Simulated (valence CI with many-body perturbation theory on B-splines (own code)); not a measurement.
# Cm⁴⁵⁺: calculated level list

Calculated by relativistic CI+MBPT: five valence electrons over a frozen Dirac-Fock core [Kr] 4d10, a basis of 7 s, 7 p, 7 d, 7 f, 4 g, 2 h functions for each j, with the one-electron correlation potential Σ1, the two-electron term Σ2, the three-electron term Σ3, Breit, model QED; selected CI, second order for the rest (own B-spline code, finite nucleus).

The last digits are not significant, and no measured levels were compared; by estimate large intervals hold to a few tenths of a per cent, small ones and those within an open d or f shell to about a per cent. Among the levels kept, up to 530 cm⁻¹ of a level comes from second order outside the variational space, and about a tenth of that is noise between levels of different J, which matters for small intervals. Only levels of the ground parity were solved; by the run's estimate the other parity begins above the list, which can be wrong where configurations are misplaced.

Levels 1 to 45 of 50, with energies above the lowest level, (4f5/2^5) J=5/2. "Leading %" is the weight of the configuration and term that name the level; weights of strongly mixed levels are sums over their largest components and can fall short. In the jj column 3d3/2^4 stands for four electrons in 3d with j = 3/2.

| No. | Configuration | Term | J | E (cm⁻¹) | Leading % | g | Leading jj |
| --- | --- | --- | --- | --- | --- | --- | --- |
| 1 | 4f5 | 4G° | 5/2 | 0 | 36 | 0.723 | 4f5/2^5 (94 %) |
| 2 | 4f5 | 6H° | 7/2 | 109820 | 45 | 0.959 | 4f5/2^4 4f7/2 (94 %) |
| 3 | 4f5 | 6H° | 5/2 | 121770 | 32 | 0.912 | 4f5/2^4 4f7/2 (91 %) |
| 4 | 4f5 | 4F° | 3/2 | 128670 | 36 | 0.845 | 4f5/2^4 4f7/2 (96 %) |
| 5 | 4f5 | 6F° | 1/2 | 142320 | 42 | -0.133 | 4f5/2^4 4f7/2 (90 %) |
| 6 | 4f5 | 2L° | 15/2 | 152890 | 28 | 0.993 | 4f5/2^4 4f7/2 (97 %) |
| 7 | 4f5 | 6H° | 9/2 | 153720 | 31 | 1.009 | 4f5/2^4 4f7/2 (84 %) |
| 8 | 4f5 | 4I° | 11/2 | 167130 | 22 | 1.010 | 4f5/2^4 4f7/2 (88 %) |
| 9 | 4f5 | 4I° | 13/2 | 172610 | 20 | 1.001 | 4f5/2^4 4f7/2 (89 %) |
| 10 | 4f5 | 6F° | 7/2 | 179150 | 24 | 1.105 | 4f5/2^4 4f7/2 (75 %) |
| 11 | 4f5 | 4G° | 9/2 | 200960 | 17 | 1.113 | 4f5/2^4 4f7/2 (77 %) |
| 12 | 4f5 | 4P° | 5/2 | 218570 | 20 | 1.300 | 4f5/2^4 4f7/2 (77 %) |
| 13 | 4f5 | 4G° | 11/2 | 226280 | 27 | 1.143 | 4f5/2^4 4f7/2 (75 %) |
| 14 | 4f5 | 4P° | 3/2 | 240260 | 28 | 1.566 | 4f5/2^4 4f7/2 (88 %) |
| 15 | 4f5 | 6H° | 9/2 | 254060 | 27 | 1.007 | 4f5/2^3 4f7/2^2 (86 %) |
| 16 | 4f5 | 6F° | 5/2 | 258380 | 30 | 0.904 | 4f5/2^3 4f7/2^2 (91 %) |
| 17 | 4f5 | 4M° | 15/2 | 266310 | 34 | 1.065 | 4f5/2^3 4f7/2^2 (96 %) |
| 18 | 4f5 | 4F° | 3/2 | 268540 | 50 | 0.740 | 4f5/2^3 4f7/2^2 (94 %) |
| 19 | 4f5 | 6H° | 11/2 | 269010 | 40 | 1.032 | 4f5/2^3 4f7/2^2 (82 %) |
| 20 | 4f5 | 6H° | 13/2 | 274580 | 34 | 1.049 | 4f5/2^3 4f7/2^2 (86 %) |
| 21 | 4f5 | 2P° | 1/2 | 275480 | 54 | 0.238 | 4f5/2^3 4f7/2^2 (89 %) |
| 22 | 4f5 | 2G° | 7/2 | 276900 | 26 | 1.009 | 4f5/2^3 4f7/2^2 (78 %) |
| 23 | 4f5 | 4M° | 17/2 | 282980 | 54 | 1.016 | 4f5/2^3 4f7/2^2 (99 %) |
| 24 | 4f5 | 4G° | 7/2 | 294010 | 38 | 1.004 | 4f5/2^3 4f7/2^2 (88 %) |
| 25 | 4f5 | 2D° | 5/2 | 299730 | 20 | 1.113 | 4f5/2^3 4f7/2^2 (74 %) |
| 26 | 4f5 | 6F° | 9/2 | 301450 | 31 | 1.070 | 4f5/2^3 4f7/2^2 (75 %) |
| 27 | 4f5 | 4L° | 15/2 | 306390 | 50 | 1.001 | 4f5/2^3 4f7/2^2 (95 %) |
| 28 | 4f5 | 4H° | 9/2 | 308180 | 32 | 1.032 | 4f5/2^3 4f7/2^2 (91 %) |
| 29 | 4f5 | 2N° | 19/2 | 309260 | 34 | 1.031 | 4f5/2^3 4f7/2^2 (94 %) |
| 30 | 4f5 | 4D° | 7/2 | 312030 | 29 | 1.331 | 4f5/2^4 4f7/2 (58 %) |
| 31 | 4f5 | 2N° | 21/2 | 312090 | 46 | 1.035 | 4f5/2^3 4f7/2^2 (97 %) |
| 32 | 4f5 | 4P° | 3/2 | 312760 | 36 | 1.508 | 4f5/2^3 4f7/2^2 (88 %) |
| 33 | 4f5 | 4H° | 11/2 | 315250 | 24 | 1.044 | 4f5/2^3 4f7/2^2 (91 %) |
| 34 | 4f5 | 2M° | 17/2 | 316550 | 50 | 1.000 | 4f5/2^3 4f7/2^2 (97 %) |
| 35 | 4f5 | 4K° | 13/2 | 317820 | 45 | 0.991 | 4f5/2^3 4f7/2^2 (94 %) |
| 36 | 4f5 | 2K° | 13/2 | 321300 | 32 | 1.030 | 4f5/2^3 4f7/2^2 (95 %) |
| 37 | 4f5 | 4G° | 5/2 | 329280 | 39 | 0.846 | 4f5/2^3 4f7/2^2 (88 %) |
| 38 | 4f5 | 4F° | 9/2 | 330260 | 24 | 1.064 | 4f5/2^3 4f7/2^2 (91 %) |
| 39 | 4f5 | 6F° | 11/2 | 330310 | 26 | 1.086 | 4f5/2^3 4f7/2^2 (66 %) |
| 40 | 4f5 | 2K° | 15/2 | 343630 | 39 | 1.074 | 4f5/2^3 4f7/2^2 (92 %) |
| 41 | 4f5 | 4G° | 5/2 | 346230 | 38 | 1.125 | 4f5/2^3 4f7/2^2 (90 %) |
| 42 | 4f5 | 4D° | 7/2 | 346800 | 24 | 1.116 | 4f5/2^3 4f7/2^2 (78 %) |
| 43 | 4f5 | 2H° | 11/2 | 353210 | 40 | 1.006 | 4f5/2^3 4f7/2^2 (90 %) |
| 44 | 4f5 | 2D° | 3/2 | 356840 | 27 | 1.277 | 4f5/2^3 4f7/2^2 (94 %) |
| 45 | 4f5 | 4H° | 7/2 | 357400 | 27 | 0.951 | 4f5/2^3 4f7/2^2 (88 %) |

Where two levels of one J and parity lie close, their mixing, g and order are uncertain.

The ionisation energy to 4f4 5I_4 of the next ion comes out as 2265.3 eV (NIST: 2240 ± 110 eV (theoretical)). All 50 levels together are meant to be complete up to 379490 cm⁻¹.

The calculation behind this needed 9.4 min (wall time) on one thread of Arm Neoverse V1. The host was shared with other jobs, which can slow a run.
